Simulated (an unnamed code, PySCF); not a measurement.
System: dimethyl(methylsulfanyl)borane, C3H9BS (charge 0, singlet). SMILES: CB(C)SC
Structure (B3LYP-D3(BJ)/def2-TZVP (unnamed code) minimum search):
```xyz
14

C      1.8124     0.6402    -0.8746
S      0.9797    -0.2174     0.5017
B     -0.7730    -0.1361     0.1361
C     -1.7281    -0.8125     1.1835
C     -1.3237     0.5703    -1.1564
H      1.4941     1.6789    -0.9317
H      2.8818     0.6054    -0.6772
H      1.6081     0.1423    -1.8201
H     -2.4438    -0.0732     1.5602
H     -1.2299    -1.2701     2.0390
H     -2.3319    -1.5812     0.6883
H     -1.0259     1.6232    -1.1924
H     -2.4121     0.5295    -1.2255
H     -0.9140     0.1156    -2.0640
```

PBE beside other levels, property by property. Correlated levels leave the core frozen unless marked. UHF or UKS for open shells. Spin-orbit coupling is left out. Non-relativistic. CBS marks a two-point X^-3 extrapolation of the correlation energy; Hartree-Fock from the larger set. Rows marked 298 K are enthalpies with B3LYP-D3(BJ) harmonic zero-point and thermal terms. Atomisation energies are electronic, to ground-state atoms; the column to compare with has the core term from cc-pwCVTZ added, other frozen-core levels have none. Frequencies are from the unnamed code or PySCF. The coupled-cluster column (unnamed code) is a level with limits of its own: CCSD(T)/CBS(cc-pV(T+d)Z,cc-pV(Q+d)Z).

```csv
property,PBE/def2-TZVPD (unnamed code),wB97X-V/def2-TZVPD (unnamed code),B2PLYP/def2-TZVPD (unnamed code),RPA@PBE/cc-pV(Q+d)Z (unnamed code),coupled cluster
"C-H bond dissociation enthalpy, 298 K, to [CH2]SB(C)C + H atom (kcal/mol)",90.1,94.7,92.8,94.1,95.9
atomisation energy (kcal/mol),1294.9,1281.7,1263.3,1212.9,1282.7
"C-H bond dissociation enthalpy, 298 K, to [CH2]B(C)SC + H atom (kcal/mol)",90.9,95.3,93.0,93.2,96.2
"C-S bond dissociation enthalpy, 298 K, to CB(C)[S] + [CH3] (CH3) (kcal/mol)",68.9,71.8,66.6,67.7,71.7
"B-C bond dissociation enthalpy, 298 K, to C[B]SC + [CH3] (CH3) (kcal/mol)",96.5,102.7,97.1,97.3,101.3
```

As the rows show:
- C-H bond dissociation enthalpy, 298 K, to [CH2]SB(C)C + H atom: PBE lies 5.8 kcal/mol below coupled cluster.
- atomisation energy: PBE lies 12.2 kcal/mol above coupled cluster.
- C-H bond dissociation enthalpy, 298 K, to [CH2]B(C)SC + H atom: PBE lies 5.3 kcal/mol below coupled cluster.
- C-S bond dissociation enthalpy, 298 K, to CB(C)[S] + [CH3] (CH3): PBE lies 2.8 kcal/mol below coupled cluster.
- B-C bond dissociation enthalpy, 298 K, to C[B]SC + [CH3] (CH3): PBE lies 4.8 kcal/mol below coupled cluster.
